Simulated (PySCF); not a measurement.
29Si chemical shifts

PySCF 2.14.0 with density-fitted response routines calculation with structure optimised with GFN2-xTB and shielding tensors at PBE0/pcSseg-1 (GIAO); fast rotation and ring inversion assumed for equivalent nuclei, no solvent model, one computed conformer, non-relativistic.

Shieldings were converted by a linear fit to measured shifts: 29Si: δ = 279.94 − 0.822σ (rms 8.9 ppm, 72 shifts, 25.8 ppm with the 6 outliers that the fit left out vs TMS, solution or neat liquid). Occasional misses reach two or three times the rms, and more in compound classes unlike the fitted ones.

Problem. Give the 29Si shifts of `FC(F)[C@@]1(F)[SiH2][C@H]1C[SiH3]`, `C=C(C)[SiH2]/C(F)=C\C=O`, `F[Si@H]1[SiH2][C@](F)(C(Cl)Cl)[SiH2]1`, `O[SiH2]O[SiH2]O[SiH3]`, `O=C/C=C(\F)[SiH2]C1CC1`, `C=CC[SiH2]/C(F)=C/C=O`.

Solution. 
| compound | environment | δ (ppm) |
| --- | --- | --- |
| [F:1][CH:2]([F:3])[C@@:4]1([F:5])[SiH2:6][C@H:7]1[CH2:8][SiH3:9] | Si9: silicon bonded to C, 3 H | -63.0 |
| [F:1][CH:2]([F:3])[C@@:4]1([F:5])[SiH2:6][C@H:7]1[CH2:8][SiH3:9] | Si6: silicon bonded to 2 C, 2 H, in a 3-membered ring | -112.1 |
| C=C(C)[SiH2]/C(F)=C\C=O | silicon bonded to 2 C, 2 H | -51.5 |
| [F:1][Si@H:2]1[SiH2:3][C@:4]([F:5])([CH:6]([Cl:7])[Cl:8])[SiH2:9]1 | Si2: silicon bonded to F, 2 Si, H, in a 4-membered ring | 22.2 |
| [F:1][Si@H:2]1[SiH2:3][C@:4]([F:5])([CH:6]([Cl:7])[Cl:8])[SiH2:9]1 | Si3/9: silicon bonded to C, Si, 2 H, in a 4-membered ring (×2) | -40.9 |
| [OH:1][SiH2:2][O:3][SiH2:4][O:5][SiH3:6] | Si2: silicon bonded to 2 O, 2 H | -40.5 |
| [OH:1][SiH2:2][O:3][SiH2:4][O:5][SiH3:6] | Si6: silicon bonded to O, 3 H | -43.2 |
| [OH:1][SiH2:2][O:3][SiH2:4][O:5][SiH3:6] | Si4: silicon bonded to 2 O, 2 H | -45.6 |
| O=C/C=C(\F)[SiH2]C1CC1 | silicon bonded to 2 C, 2 H | -35.4 |
| C=CC[SiH2]/C(F)=C/C=O | silicon bonded to 2 C, 2 H | -44.3 |

Timing: 6 timed runs behind this (PBE0/pcSseg-1 NMR shielding; inputs of 14 to 18 atoms) needed 27 to 87 s of wall time each (median 81 s), on one thread of Arm Neoverse N1 or Arm Neoverse V2. The hosts were shared, so the times are rough.
